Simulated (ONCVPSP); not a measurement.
**Transferability test, ONCV potential for chromium (Cr)**

| Quantity | Value |
| --- | --- |
| Element | chromium |
| Generator | ONCVPSP 4.0.1 |
| Type | optimised norm-conserving Vanderbilt (ONCV) |
| Functional | PBE |
| Relativity | non-relativistic |
| Frozen core | [Ne] |
| Valence charge | 14 |
| Reference configuration | 3s2 3p6 3d5 4s1 |
| Partial waves | 3s+4s: rc 1.60 bohr, ncon 3, nbas 7, qcut 12 1/bohr, 3 projectors, debl 2.2 Ha; 3p: rc 1.45 bohr, ncon 5, nbas 8, qcut 11.4 1/bohr, 2 projectors, debl 1.9 Ha; 3d: rc 1.75 bohr, ncon 3, nbas 8, qcut 7.9 1/bohr, 2 projectors, debl 1.1 Ha |
| Local potential | polynomial inside 1.30 bohr (lpopt 3, dvloc0 0 Ha) |
| Core correction | Teter function, fcfact 1.75, rcfact 1.1 |

Energies are relative to the spin-unpolarised reference configuration 3s2 3p6 3d5 4s1; without spin polarisation the order of configurations can differ from experiment. Not all tests gave a result: 1 of 4 tests not solved or not reliable.

| valence configuration | charge | ΔE all-electron (eV) | error AE − PS (meV) |
| --- | --- | --- | --- |
| 3s2 3p6 3d5 4s0 | +1 | 6.779 | +6.0 |
| 3s2 3p6 3d4 4s0 | +2 | 22.933 | +7.6 |
| 3s2 3p6 3d4 4s1 4p1 | 0 | 3.637 | +27 |

Levels in the configuration 3s2 3p6 3d4 4s0:

```csv
level,all-electron (eV),pseudo (eV)
3s,-93.713,-93.683
3p,-66.169,-66.145
3d,-23.000,-22.947
```

Time and hardware: the ONCVPSP run behind this took 8.1 s on one thread (processor not recorded).
